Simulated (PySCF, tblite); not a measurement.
Isomers of C3H6OSi. Computed with GFN2-xTB (tblite): harmonic, unscaled wavenumbers at the GFN2-xTB geometry, gas phase. This tight-binding method is rough: wavenumbers can miss measured ones by several per cent, in bad cases by 10 to 20. Modes of hydrogen on silicon can be 10 to 20 % off. One conformer each.

Electronic energies: PBE0/pcSseg-1 single points on the GFN2-xTB geometries (PySCF, gas phase).

```csv
SMILES,"electronic energy, lowest = 0 (kJ/mol)"
O=C1C[SiH2]C1,72.2
C1=CO[SiH2]C1,0.0
CC1=CO[SiH2]1,85.6
```

**Question.** How do GFN2-xTB zero-point energies change the relative energies?

**Answer.** 
| SMILES | ZPE (kJ/mol) | of it from modes above 1550 cm⁻¹ | electronic (kJ/mol) | with ZPE, lowest = 0 (kJ/mol) | lowest mode (cm⁻¹) | rings |
| --- | --- | --- | --- | --- | --- | --- |
| C1=CO[SiH2]C1 | 208.5 | 110.5 | 0.0 | 0.0 | 146 | 1 |
| O=C1C[SiH2]C1 | 203.6 | 110.1 | 72.2 | 67.3 | 61 | 1 |
| CC1=CO[SiH2]1 | 205.4 | 110.5 | 85.6 | 82.4 | 100 | 1 |

The zero-point energies span 4.9 kJ/mol, from `O=C1C[SiH2]C1` to `C1=CO[SiH2]C1`. The order is unchanged.

**Question.** And how do the electronic energies of GFN2-xTB itself compare?

**Answer.** `C1=CO[SiH2]C1` 0.0; `O=C1C[SiH2]C1` 152.2; `CC1=CO[SiH2]1` 102.0 kJ/mol, lowest = 0. Against the energies above, taken from the same isomer `C1=CO[SiH2]C1`, the largest difference is 80.0 kJ/mol.

**Question.** What do entropy and thermal enthalpy add at 298.15 K and 1 bar (rigid rotor, harmonic oscillator, one conformer each)?

**Answer.** 
```
       SMILES  point group  symmetry number  S (J/(mol K))  H − H(0) (kJ/mol)  ZPE + H − H(0) − TS (kJ/mol)
C1=CO[SiH2]C1           Cs                1          305.0              16.56                         134.1
O=C1C[SiH2]C1           Cs                1          318.2              17.91                         126.6
CC1=CO[SiH2]1           Cs                1          323.1              18.99                         128.0
```

Wall-clock times with 11 atoms in the input: PBE0/pcSseg-1 NMR shielding in PySCF (3 runs), 10 to 14 s each. They ran on one thread of Arm Neoverse V1. The hosts were shared with other jobs.
